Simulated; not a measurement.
One change: `C[N](C)[In]([Cl])[N](C)C` becomes `C[N](C)[In]([OH])[Cl]`.

PBE0-D4/def2-TZVP geometries, multiplicity 1. Each molecule was computed in one conformer, which needn't be the lowest.

Elements past krypton have def2 core potentials.

| property | `C[N](C)[In]([Cl])[N](C)C` |
| --- | --- |
| HOMO energy (PBE0/def2-TZVPP) / eV | -6.01 |
| LUMO energy (PBE/def2-TZVPP) / eV | -2.09 |
| HOMO–LUMO gap (ωB97M-V/def2-TZVPP) / eV | 8.85 |
| LUMO energy (ωB97M-V/def2-TZVPP) / eV | 0.57 |
| HOMO–LUMO gap (B3LYP/def2-TZVPP) / eV | 4.33 |
| size of the dipole moment (ωB97M-V/def2-TZVPP) / D | 2.92 |

What does the change do to each property? (Estimate.)

The calculation gave: 
```tsv
property	`C[N](C)[In]([OH])[Cl]`	shift
HOMO energy (PBE0/def2-TZVPP) / eV	-6.45	-0.44
LUMO energy (PBE/def2-TZVPP) / eV	-2.57	-0.48
HOMO–LUMO gap (ωB97M-V/def2-TZVPP) / eV	8.93	0.08
LUMO energy (ωB97M-V/def2-TZVPP) / eV	0.19	-0.38
HOMO–LUMO gap (B3LYP/def2-TZVPP) / eV	4.28	-0.05
size of the dipole moment (ωB97M-V/def2-TZVPP) / D	1.38	-1.54
```

Dipoles are sizes alone; their direction can turn.

Positive LUMOs are unbound, so they and the gaps depend on the basis.

B3LYP here is the variant with VWN-RPA as its local correlation; programs differ in this.

Wall times of runs on species here (13 to 20 atoms): PBE0-D4/def2-TZVPP single point (2 runs), 1.7 to 4.7 s each; PBE0-D4/def2-TZVP relaxation (2 runs), 33 to 55 s each. They ran on one NVIDIA H100 GPU, with 2 to 4 threads of AMD EPYC 7R13. The hosts and some GPUs were shared, so the times are rough. The program was a development build.
